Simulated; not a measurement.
Values are calculated unless marked as measured or tabulated.
Species: neutral meitnerium. Configuration: [Hg] 5f14 6p5 6d8 7s2 (a chosen configuration; the ground configuration is not known). Level of theory: non-relativistic Kohn-Sham, BLYP, spin-polarised, spherical densities, point nucleus; open shells are filled with parallel spins first (spin-orbit coupling, left out, can overturn this in heavy ions); relativity is left out, which matters for an element this heavy (a radial shooting solver on a logarithmic mesh with Libxc functionals). Some entries of the table are withheld. Estimate them.

orbital,occ.,eigenvalue (eV),r(max) (bohr),<r> (bohr)
1s up,1,-142869.5,0.009206,0.01386
1s down,1,-142869.4,0.009206,0.01386
2s up,1,-25651.81,0.04958,0.05763
2s down,1,-25651.69,0.04958,0.05763
2p up,3,-24958.85,0.03829,0.04850
2p down,3,-24958.74,0.03829,0.04850
3s up,1,-6843.279,0.1326,0.1417
3s down,1,-6843.216,0.1326,0.1417
3p up,3,-6491.058,0.1238,0.1338
3p down,3,-6490.988,0.1238,0.1338
3d up,5,-5832.198,0.09581,0.1151
3d down,5,-5832.108,0.09581,0.1151
4s up,1,-1895.765,0.2830,0.2936
4s down,1,-1895.660,0.2830,0.2936
4p up,3,-1723.408,0.2785,0.2906
4p down,3,-1723.294,0.2785,0.2906
4d up,5,-1399.396,0.2644,0.2820
4d down,5,-1399.270,0.2644,0.2820
4f up,7,-943.1851,0.2173,0.2608
4f down,7,-943.0669,0.2173,0.2607
5s up,1,-448.7836,0.5570,0.5782
5s down,1,-448.5510,0.5571,0.5782
5p up,3,-374.5181,0.5664,0.5932
5p down,3,-374.2813,0.5664,0.5932
5d up,5,-240.0935,0.5869,0.6302
5d down,5,-239.8264,0.5869,0.6299
5f up,7,-70.6661,0.6343,0.7393
5f down,7,-70.2105,0.6341,0.7371
6s up,1,-69.3754,1.143,1.238
6s down,1,-67.7444,1.139,1.236
6p up,3,-45.9333,1.221,1.353
6p down,2,-44.2267,1.218,1.353
6d up,5,(1),1.484,1.818
6d down,3,(2),1.489,1.860
7s up,1,(3),2.920,3.506
7s down,1,(4),2.988,3.603

Answer. 
(1) 6d up eigenvalue (eV): -10.4750
(2) 6d down eigenvalue (eV): -8.9716
(3) 7s up eigenvalue (eV): -4.8001
(4) 7s down eigenvalue (eV): -4.4741

The run behind this needed 0.36 s of wall time on one thread (processor not recorded).
